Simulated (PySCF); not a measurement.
## [Ra(H2O)]2+ at several levels of theory

Computed with PySCF 2.14.0 (density fitting, no spin-orbit coupling) at the geometry relaxed with PBE0:

```xyz
4
[Ra(H2O)]2+ (singlet)
Ra    0.0000    0.0000   -0.1046
O     0.0000    0.0000    2.5689
H     0.7616    0.0000    3.1754
H    -0.7616    0.0000    3.1754
```

```csv
level,basis,state,HOMO (eV),gap (eV),charge on Ra1 (e),dipole about the centre of mass (D),largest force component (eV/Å)
PBE0,"Ra CRENBL with ECP78, O def2-SVP, H def2-SVP",singlet,-19.19,8.66,1.84,2.37,0.00
HF,the same,singlet,-24.07,15.71,1.89,2.17,1.44
BLYP,the same,singlet,-17.20,5.83,1.81,2.51,0.63
```

Charges are Mulliken's, which hang on the basis. The relaxation used the grid (50, 194), these runs (75, 302) or, all-electron (x2c bases, spin-free X2C Hamiltonian), (99, 590).

(1) What does PBE0 with Ra CRENBL with ECP78, O def2-TZVP, H def2-TZVP give here?

Results:

(1) state singlet, HOMO (eV) -19.38, gap (eV) 8.84, charge on Ra1 (e) 1.91, dipole about the centre of mass (D) 2.29, largest force component (eV/Å) 0.46. Time: 3.1 s on 2 threads of Intel(R) Xeon(R) Platinum 8375C CPU @ 2.90GHz (Ice Lake), on a shared host, from free ions and atoms.
